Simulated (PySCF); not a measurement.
Species: C₅H₃FO.
SMILES: `C=CC1=C(F)C1=O`

Torsions of this conformer, `[CH2:1]=[CH:2][c:3]1[c:4]([F:5])[c:6]1=[O:7]`: C1–C2–C3–C4 180°.

The closed-shell ground state was solved at several levels (PySCF, density fitting, gas phase, non-relativistic). Isolated species at its GFN2-xTB geometry (one conformer only).

| level | basis functions | total energy (Eh) | HOMO (eV) | LUMO (eV) | gap (eV) | dipole (D) |
| --- | --- | --- | --- | --- | --- | --- |
| B3LYP/pcJ-1 | 219 | -367.2929 | -7.17 | -2.23 | 4.94 | 4.08 |
| CAM-B3LYP/def2-SVPD | 170 | -366.8743 | -8.90 | -1.03 | 7.87 | 4.38 |

Task: What might PBE0/pcSseg-1 (134 basis functions) give for the same quantities?

Result: Total energy -366.8466 Eh, HOMO -7.43 eV, LUMO -2.05 eV, gap 5.38 eV, dipole 4.09 D.

Task: Over all these levels, which gives the widest orbital gap and which the narrowest?

Result: CAM-B3LYP/def2-SVPD (range-separated hybrid) has the widest, 7.87 eV, and B3LYP/pcJ-1 (global hybrid, 20 % exact exchange) the narrowest, 4.94 eV. Functional and basis both differ between the two, so the spread mixes both effects.

Task: How far do the dipole and the HOMO energy spread over the levels?

Result: The dipole runs from 4.08 to 4.38 D (mean 4.18 D) and the HOMO from -8.90 to -7.17 eV.

Wall time of the runs with 10 atoms in the input: PBE0/pcSseg-1 NMR shielding, 17 s on one thread of Arm Neoverse N1; TDDFT CAM-B3LYP/def2-SVPD, 24 s on one thread of Arm Neoverse V2; B3LYP/pcJ-1 indirect spin-spin coupling, 39 s on one thread of Arm Neoverse N1. Each time covers all that its run computed. The hosts were shared with other jobs.
